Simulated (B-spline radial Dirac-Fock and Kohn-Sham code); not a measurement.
**Auger decay of the 3d3/2 hole in Md⁴⁺**

System: Md⁴⁺, [Rn] 5f11.

Method: independent-particle radiative and Coulomb Auger rates from relativistic LDA hole-state orbitals, with Dirac-Fock energies. Computed with a radial B-spline solver. Kinetic energies are configuration averages from the vacuum level; the two-hole energies are estimated from single-hole states.

| transition | kinetic energy (eV) | width (meV) | share (%) |
| --- | --- | --- | --- |
| M4-M5O4 | 30.02 | 210 | 4.5 |
| M4-M5O6 | 191.4 | 203 | 4.4 |
| M4-N1N4 | 1650.4 | 121 | 2.6 |
| M4-N2N4 | 1858.8 | 109 | 2.4 |
| M4-N1N6 | – | 81.7 | 1.8 |
| M4-N3N4 | 2253.2 | 199 | 4.3 |
| M4-N2N6 | – | 71.4 | 1.5 |
| M4-N2N7 | – | 43.5 | 0.9 |
| M4-N4N4 | 2571.5 | 189 | 4.1 |
| M4-N4N5 | 2641.5 | 364 | 7.9 |
| M4-N4N6 | – | 238 | 5.1 |
| M4-N4N7 | – | 276 | 6.0 |
| M4-N5N6 | – | 291 | 6.3 |
| M4-N4O3 | 3410.8 | 50.0 | 1.1 |
| M4-N4O4 | 3540.8 | 67.5 | 1.5 |
| M4-N6N6 | – | 289 | 6.3 |
| M4-N4O5 | 3556.0 | 76.7 | 1.7 |
| M4-N6N7 | – | 822 | 17.8 |
| M4-N5O4 | 3610.3 | 51.0 | 1.1 |
| M4-N6O4 | – | 37.0 | 0.8 |
| M4-N6O5 | – | 57.6 | 1.2 |
| M4-N6O6 | – | 50.5 | 1.1 |
| M4-N6O7 | – | 77.6 | 1.7 |
| M4-N7O6 | – | 61.3 | 1.3 |

A dash stands for an energy that rests on an unreliable hole state.

The listed channels hold 87 % of the non-radiative rate. Summed by principal shells, of 4.62 eV in all: MNN 69.4 %, MNO 18.3 %, MMO 10.0 %, MOO 1.2 %, MNP 0.7 %, MMP 0.2 %.
